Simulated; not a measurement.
`BS[SiH2]OC` + `C[BH][GeH2][Cl]` → `BS[SiH2]BC` + `C[O][GeH2][Cl]`  (redistribution)

Calculated with an electronic-structure code (gas phase, PBE0-D4/def2-TZVP geometries, no zero-point term in ΔE). CCSD(T)/CBS is the MP2 limit (def2-TZVPP, def2-QZVPP) plus CCSD(T) − MP2 in def2-TZVPP, frozen cores. DFT in def2-TZVPP. B3LYP here is the variant with VWN-RPA as its local correlation; programs differ in this. For Ge outer-core shells are correlated without core-valence functions, which leaves a few kJ/mol of doubt a bond. Scalar relativity is left out up to krypton. One conformer a species, not always the lowest.

```
             level  ΔE (kJ/mol)
         r2SCAN-D4         87.6
           ωB97X-V         88.1
             B3LYP         90.1
SCS-MP2/def2-TZVPP         88.6
     HF/def2-QZVPP         94.3
      HF/CBS(def2)         94.3
     MP2/CBS(def2)         94.6
    CCSD/CBS(def2)         93.8
```

**Question.** What does CCSD(T)/CBS give? (Estimate.)

**Answer.** The calculation gave: +91.4 kJ/mol. The listed levels differ from it by -3.8, -3.3, -1.3, -2.8, 2.9, 2.9, 3.2, 2.4 kJ/mol.

Largest T1 diagnostic among the species: 0.014.

From PBE to PBE0 (25 % exact exchange), in def2-TZVPP and without D4, ΔE moves by +4.9 kJ/mol. In def2-TZVPP, CCSD(T) changes the Hartree–Fock value by −7.6 kJ/mol (the triples alone add −2.5 kJ/mol) and MP2 changes it by −4.3 kJ/mol.

CCSD(T)/CBS has its own doubt, a few kJ/mol and more with outer-core shells, so smaller differences from it don't rank the levels.

Wall times of runs on species here (9 to 13 atoms): PBE0-D4/def2-TZVPP single point (4 runs), 2.2 to 7 s each; wB97X-V/def2-TZVPP single point (4 runs), 4.8 to 17 s each; PBE0-D4/def2-TZVP relaxation (4 runs), 17 s to 2 min each; PBE0-D4/def2-TZVP vibrational analysis (2 runs), 90 s to 5.7 min each. They ran on 4 threads of various AMD EPYC, Arm Neoverse and Intel Xeon processors. The hosts were shared, so the times are rough. The program was a development build.
